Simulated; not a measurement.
Consider the silylene formation by 1,1-elimination: `O[SiH](Cl)CF` → `CF` + `O[Si]Cl`.

Isolated molecules relaxed with PBE0-D4/def2-TZVP; ΔE leaves out vibrations. CCSD(T)/CBS is the MP2 limit (def2-TZVPP, def2-QZVPP) plus CCSD(T) − MP2 in def2-TZVPP, frozen cores. This one scheme is used for every species. DFT in def2-TZVPP. B3LYP here is the variant with VWN-RPA as its local correlation; programs differ in this. One conformer a species, not always the lowest.

```csv
level,ΔE (kJ/mol),difference from CCSD(T)/CBS
PBE-D4,108.9,-9.7
PBE0-D4,123.8,5.2
B3LYP-D4,107.3,-11.3
ωB97M-V,110.4,-8.2
PBE0,116.3,-2.3
HF/def2-TZVPP,110.8,-7.8
SCS-MP2/def2-TZVPP,117.9,-0.7
MP2/def2-QZVPP,128.0,9.4
MP2/CBS(def2),129.9,11.3
CCSD/CBS(def2),118.4,-0.2
CCSD(T)/CBS,118.6,0
```

Largest T1 diagnostic among the species: 0.014.

The D4 term adds +13.6 kJ/mol with B3LYP and +7.5 kJ/mol with PBE0; it sums over pairs of atoms, weighted by their polarisabilities, and B3LYP, whose exchange is more repulsive, gets the larger term. In def2-TZVPP, CCSD(T) changes the Hartree–Fock value by +3.2 kJ/mol (the triples alone add +0.2 kJ/mol) and MP2 changes it by +14.5 kJ/mol.

CCSD(T)/CBS has its own doubt, a few kJ/mol and more with outer-core shells, so smaller differences from it don't rank the levels.

Wall-clock times of runs on species here (4 to 9 atoms): PBE-D4/def2-TZVPP single point (3 runs), 0.7 to 2.2 s each on 2 to 4 threads; CCSD(T)/def2-QZVPP single point (2 runs), 16 to 39 s each on 2 threads. The processor was Arm Neoverse V1 (where recorded). Some hosts were shared, so the times are rough. The program was a development build.
